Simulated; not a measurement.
Reactions of C2H6GeO2Si, SMILES `O[SiH2]C#[C][GeH2][OH]`.

Program: an electronic-structure code. Geometries: PBE0-D4/def2-TZVP. ΔE: electronic, gas phase. CCSD(T)/CBS adds triple-zeta CCSD(T) − MP2 to the extrapolated MP2 energy (def2 sets, frozen cores). This one scheme is used for every species. For Ge outer-core shells are correlated without core-valence functions, which leaves a few kJ/mol of doubt a bond. Scalar relativity is left out up to krypton. Each species was taken in one conformer, which may not be the lowest.

(1) Order these by ΔE at CCSD(T)/CBS, lowest first. (Best estimate.)
A. `O[SiH2]C#[C][GeH2][OH]` + `FC#CCCCl` → `[OH][GeH2][C]#C[SiH](O)F` + `C#CCCCl`
B. `O[SiH2]C#[C][GeH2][OH]` + SiH₄ → `[OH][GeH2][C]#C[SiH3]` + `O[SiH3]`
C. `O[SiH2]C#[C][GeH2][OH]` + `N#CN` → `N#CN[SiH2]O` + `C#[C][GeH2][OH]`
D. `O[SiH2]C#[C][GeH2][OH]` + `N[SiH](O)Cl` → `[OH][GeH2][NH][SiH](O)Cl` + `C#C[SiH2]O`

Largest T1 diagnostic: 0.014, for `N#CN`.

Results:

(1) A (-73.3 kcal/mol), C (-6.4 kcal/mol), D (-3.9 kcal/mol), B (+2.2 kcal/mol).

Wall times of runs on species here: PBE0-D4/def2-TZVP vibrational analysis (7 runs), 9 s to 2.4 min each. They ran on 2 to 4 threads of various AMD EPYC and Arm Neoverse processors (where recorded). Some shared hosts; development build.
